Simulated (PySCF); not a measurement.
Someone meant to run PySCF with WB97X/6-31G* on C₂H₆ClGe, doublet, geometry from GFN2-xTB.

Here is a job for PySCF.
```python
from pyscf import gto, scf, dft

mol = gto.M(
    atom='''
C    -1.462276   -1.385676   -0.241229
Ge    0.023470   -0.181358    0.511144
C     1.791753   -0.923851   -0.227615
Cl   -0.227278    1.623771   -0.662841
H    -2.441708   -0.973166   -0.024113
H    -1.387759   -2.382265    0.179661
H    -1.317974   -1.427427   -1.316897
H     1.659925   -1.039164   -1.299545
H     2.608376   -0.236180   -0.035796
H     2.014982   -1.885293    0.221440
''',
    basis='6-31g*',
    charge=0,
    spin=2,
    verbose=4,
)

mf = dft.UKS(mol)
mf.xc = 'wb97x'
mf.kernel()
mf.analyze()
```

The log (banner, timings and long lists left out):

```
Traceback (most recent call last):
  File "input.py", line 3, in <module>
  File "site-packages/pyscf/gto/mole.py", line 119, in M
  File "site-packages/pyscf/gto/mole.py", line 2604, in build
  File "site-packages/pyscf/gto/mole.py", line 2392, in nelec
RuntimeError: Electron number 67 and spin 2 are not consistent
Note mol.spin = 2S = Nalpha - Nbeta, not 2S+1
```

Why isn't this the intended calculation, and what should change?

spin was given the multiplicity 2S+1, but PySCF reads 2S. The program stops before any SCF cycle: `RuntimeError: Electron number 67 and spin 2 are not consistent`. Mend: spin=1.
```diff
     charge=0,
-    spin=2,
+    spin=1,
 )
```
The mended run converges to -2616.75369 Eh.
